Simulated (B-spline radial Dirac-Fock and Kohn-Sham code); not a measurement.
## Core and valence levels of Ds¹⁰⁴⁺

System: the Ds¹⁰⁴⁺ ion, configuration 1s2 2s2 2p2 (predicted ground configuration); nuclear rms radius 6.0522 fm (A = 282).

The computed values come from a B-spline atomic structure program: relaxed Dirac-Fock hole states (ΔSCF) with Breit and QED corrections and a finite nucleus. Electron correlation is not included. Energies are counted from the vacuum level.

All terms are in eV, carry their sign (relaxation lowers the binding energy) and add up to the binding energy; ⟨r⟩ is the mean radius of the orbital in the initial state.

```
subshell  −ε (Koopmans)  relaxation    Gaunt  retardation      QED  binding energy  ⟨r⟩ (bohr)
       K       198775.5      -18.66  -785.87        33.45  -501.14        197503.2       0.010
      L1        50662.1       -1.80  -106.18         8.75  -100.20         50462.7       0.041
    L2,3        43244.9       -1.70  -111.75        25.98   -19.15         43138.3       0.044
```

For the deepest level, K (1s), the Breit terms make up -0.381 % of the binding energy, QED -0.254 % and orbital relaxation -0.009 %.

Going to the tabulated ground configuration of the next ion removes an electron from L2,3 (2p), computed at 43138.3 eV. NIST lists 49800 ± 600 eV as the ionisation energy of this species (theoretical), +6661.70 eV from the computed value. Where a p, d or f shell is open in either ion the computed value averages over both j values and all terms, while the table refers to the lowest levels; that difference holds spin-orbit splitting (largest in heavy or highly charged ions), term energies where several electrons share open shells, and correlation, and it can reach 10 % or more.
